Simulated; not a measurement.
Consider the ligand exchange at a B–N bond: `CCB(N)Cl` + HBr → `CCB(Cl)Br` + NH₃.

Gas-phase electronic energies from the program, PBE0-D4/def2-TZVP geometries. CCSD(T)/CBS adds triple-zeta CCSD(T) − MP2 to the extrapolated MP2 energy (def2 sets, frozen cores). This one scheme is used for every species. DFT in def2-TZVPP. For Br outer-core shells are correlated without core-valence functions, which leaves a few kJ/mol of doubt a bond. Scalar relativity is left out up to krypton. One conformer a species, not always the lowest.

Question: Is it downhill or uphill in electronic energy at CCSD(T)/CBS, and by how much? (An estimate is asked.)

Answer: The calculation gave: Uphill: ΔE = +44.3 kJ/mol.

Question: What do these levels give: revPBE-D4, r2SCAN0-D4, PBE-QIDH, HF/def2-SVP, HF/def2-TZVPP, MP2/def2-TZVPP? (An estimate is asked.)

Answer: Computed: revPBE-D4 44.3, r2SCAN0-D4 48.4, PBE-QIDH 46.3, HF/def2-SVP 68.5, HF/def2-TZVPP 57.8, MP2/def2-TZVPP 41.7 kJ/mol.

Question: What do rigid-rotor, harmonic-oscillator terms from PBE0-D4/def2-TZVP frequencies (298.15 K, 1 bar) make of the CCSD(T)/CBS value? (An estimate is asked.)

Answer: Computed: ΔZPE = +2.6 kJ/mol, ΔH = +48.5 kJ/mol, ΔS = 12 J/(mol·K), ΔG = +45.0 kJ/mol. Modes under 50 cm⁻¹ make the entropy rough.

Largest T1 diagnostic among the species: 0.010.

In def2-TZVPP, CCSD(T) changes the Hartree–Fock value by −10.2 kJ/mol (the triples alone add −2.5 kJ/mol) and MP2 changes it by −16.1 kJ/mol. From BLYP to BHLYP (50 % exact exchange), in def2-TZVPP and without D4, ΔE moves by +4.6 kJ/mol. Leaving LDA and LC-ωPBE aside and taking each functional with its dispersion term where it has one, the values, not all of them listed here, spread over 14.0 kJ/mol, from revPBE-D4 to CAM-B3LYP-D4. LDA lies +8.9 kJ/mol from PBE without D4.

Wall-clock times of runs on species here (2 to 12 atoms): revPBE-D4/def2-TZVPP single point (4 runs), 0.56 to 2.4 s each; PBE0-D4/def2-TZVPP single point (4 runs), 0.46 to 4 s each; PBE-D4/def2-TZVPP single point (4 runs), 0.55 to 2.9 s each; B3LYP-D4/def2-TZVPP single point (4 runs), 0.55 to 6 s each; PBE0-D4/def2-TZVP relaxation (4 runs), 2.4 to 33 s each; PBE0-D4/def2-TZVP vibrational analysis (4 runs), 3.5 s to 2.9 min each. They ran on 2 to 4 threads of AMD EPYC 7R13 or AMD EPYC 9R45 (where recorded). Some hosts were shared, so the times are rough. The program was a development build.
